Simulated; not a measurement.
Rn3+, configuration [Hg] 6p3.

Method: Dirac Kohn-Sham, PBE, spin-unpolarised, spherical densities, finite nucleus; open shells fill j = l - 1/2 first; Fermi nuclear charge, rms radius 5.6915 fm; computed with a radial shooting solver on a logarithmic mesh with Libxc functionals.

Energy parts (eV):
part                       energy
total                  -642457.10
kinetic                 761053.87
electron-nucleus      -1634177.76
Hartree                 242185.04
exchange-correlation    -11518.24

Orbitals (lengths in bohr, moments of r in powers of bohr; r(max) is where P^2 peaks):
orbital  occ.  eigenvalue (eV)    r(max)      <r^2>  small-component weight
1s1/2       2        -98386.08  0.009127  0.0003154                1.09e-01
2s1/2       2        -17924.91   0.05366   0.004698                2.53e-02
2p1/2       2        -17256.92   0.03889   0.003278                2.55e-02
2p3/2       4        -14506.47   0.04708   0.004452                2.21e-02
3s1/2       2        -4418.525    0.1511    0.03039                8.60e-03
3p1/2       2        -4113.229    0.1403    0.02747                8.56e-03
3p3/2       4        -3491.163    0.1568    0.03371                7.57e-03
3d3/2       4        -2992.006    0.1212    0.02553                7.46e-03
3d5/2       6        -2861.752    0.1257    0.02721                7.20e-03
4s1/2       2        -1076.441    0.3381     0.1436                3.03e-03
4p1/2       2        -941.4445    0.3347     0.1446                2.93e-03
4p3/2       4        -785.0834    0.3674     0.1742                2.55e-03
4d3/2       4        -565.7523    0.3569     0.1776                2.34e-03
4d5/2       6        -536.6154    0.3666     0.1875                2.25e-03
4f5/2       6        -250.3446    0.3187     0.1936                1.90e-03
4f7/2       8        -243.3020    0.3230     0.1991                1.86e-03
5s1/2       2        -231.0869    0.7209     0.6628                8.83e-04
5p1/2       2        -182.1091    0.7490     0.7400                7.94e-04
5p3/2       4        -149.4015    0.8227     0.9004                6.70e-04
5d3/2       4         -78.9684    0.9199      1.265                4.85e-04
5d5/2       6         -74.5124    0.9466      1.347                4.58e-04
5f5/2       0         -14.3572     1.818      7.527                9.43e-05
5f7/2       0         -14.1851     1.868      7.792                9.01e-05
6s1/2       2         -50.1976     1.622      3.544                1.87e-04
6p1/2       2         -37.6089     1.808      4.564                1.45e-04
6p3/2       1         -32.8339     2.004      5.578                1.20e-04
7s1/2       0         -18.1329     3.644      16.24                4.99e-05

The highest occupied level is 6p3/2 at -32.834 eV. Summed over all electrons, <r^2> = 47.76 bohr^2, which gives a Langevin (diamagnetic) susceptibility term of -37.8 x 10^-6 cm^3/mol. The density falls to 0.001 e/bohr^3 at r = 3.73 bohr. The electron density at the nucleus is 3.76e+06 e/bohr^3. For comparison, the ionisation energy in NIST's Atomic Spectra Database is 37 eV (theoretical). In exact Kohn-Sham theory the highest level is minus the ionisation energy, but local and semilocal functionals leave it too shallow, through self-interaction and a potential that decays too fast; potentials with the right tail come closer.

Beside tabulated values, note that spin-unpolarised runs miss the spin-polarisation part of the exchange energy of open shells.

The calculation behind this needed 0.18 s of wall time on one thread (processor not recorded).
